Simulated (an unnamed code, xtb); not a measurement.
One start, two levels: H8O2Si3 (intended: SMILES O[SiH2][SiH2][SiH2]O), positions of Si3 and O5 exchanged.

```xyz
13

O     -0.0224    -1.3856     2.8436
Si    -0.5976    -1.0371     1.2649
Si    -1.4315     1.4850    -1.7231
Si     0.0982     0.7160    -1.8411
O      0.8685     0.2722     0.2067
H      0.7971    -1.9223     2.6983
H     -1.8900    -0.3419     1.3550
H     -0.7660    -2.2889     0.5118
H      2.1631    -0.4176     0.1086
H      1.0304     1.5288     0.9526
H     -0.0445    -0.5428    -2.5872
H      1.0429     1.5992    -2.5408
H     -1.2483     2.3351    -1.2494
```
Charge 0, spin multiplicity 1.

With GFN2-xTB (xtb) the first stationary point (minimum of the loosely bound pieces) lies 654.4 kcal/mol below the start; it ends as a complex of H4OSi2 + H4OSi (closest contact O1···H9 2.6 Å), SMILES O[SiH2][SiH].O[SiH3]; point group C1.

What does PBE0/def2-TZVP, restricted in the unnamed code give from the same start?

A different structure: the first stationary point (minimum of the loosely bound pieces) lies 382.2 kcal/mol below the start; it ends as a complex of H6OSi3 + H2O (closest contact O5···H6 1.8 Å), SMILES O.O[SiH2][SiH]=[SiH2]; point group C1.
Distances (Å): O1–Si2 1.634, O1–H6 0.976, Si2–Si3 2.341, Si2–H7 1.483, Si2–H8 1.490, Si3–Si4 2.150, Si3–H13 1.487, Si4–H11 1.481, Si4–H12 1.482, O5–H9 0.961, O5–H10 0.970; angles (°): Si2–O1–H6 115.4, O1–Si2–Si3 111.9, O1–Si2–H7 107.6, O1–Si2–H8 113.7, Si3–Si2–H7 109.9, Si3–Si2–H8 104.3, H7–Si2–H8 109.3, Si2–Si3–Si4 119.3, Si2–Si3–H13 121.8, Si4–Si3–H13 115.1, Si3–Si4–H11 121.1, Si3–Si4–H12 124.4, H11–Si4–H12 113.3, H9–O5–H10 105.9; closest contact between the pieces: O5···H6 1.83. Distances between the pieces and their soft modes are only loosely converged.
PBE0: Another start of this set ends 51.9 kcal/mol lower at this level (the intended structure, SMILES O[SiH2][SiH2][SiH2]O; C1). Bonds are judged by distance (1.2 times the sum of covalent radii, 1.32 for bridging hydrogen, 1.5 where pieces are held stiffly; atoms across a flat four-ring of two O, N, S or halogen bridges, and doubly bridged s-block atoms, are not joined).
